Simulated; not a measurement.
Neutral argon, configuration [Ar] (the NIST ground configuration). Calculated with a radial shooting solver on a logarithmic mesh with Libxc functionals: scalar-relativistic Kohn-Sham, BP86, spin-unpolarised, spherical densities, point nucleus.

Normalised radial functions P(r) = r R(r), r in bohr:

```
   r/bohr * 2p, o 3s, + 3p (the largest magnitude, 1.56, reaches the edge; | marks zero, & curves that meet)
  0.01061                             & o
  0.01349                             +* o
  0.01728                             +* o
  0.02197                             +*  o
  0.02793                             |+* o
  0.03579                             |+ *o
   0.0455                             |+  &
  0.05784                             | + o  *
  0.07412                             |  &     *
  0.09423                             | o +        *
   0.1198                            o|    +           *
   0.1535                          o  |     +              *
   0.1951                       o     |      +                 *
   0.2481                     o       |      +                   *
   0.3179                     o       |     +                    *
   0.4041                        o    |  +                    *
   0.5179                            +o                  *
   0.6583                       +     |      o     *
   0.8369                   +         |      *    o
    1.072                +            |  *            o
    1.363               +             |*             o
    1.733                +            *           o
    2.221                    +        *       o
    2.823                       +     *   o
    3.589                          +  *o
      4.6                            +&
    5.847                             &
```

2p: eigenvalue -230.11 eV, 0 radial nodes, <r> = 0.377 bohr, 90 % of the charge inside 0.624 bohr. 3s: eigenvalue -24.375 eV, 2 radial nodes at r = 0.113, 0.515 bohr, <r> = 1.41 bohr, 90 % of the charge inside 2.14 bohr. 3p: eigenvalue -10.359 eV, 1 radial node at r = 0.487 bohr, <r> = 1.66 bohr, 90 % of the charge inside 2.64 bohr.

Run time: the calculation behind this took 0.07 s (wall time) on one thread (processor not recorded).
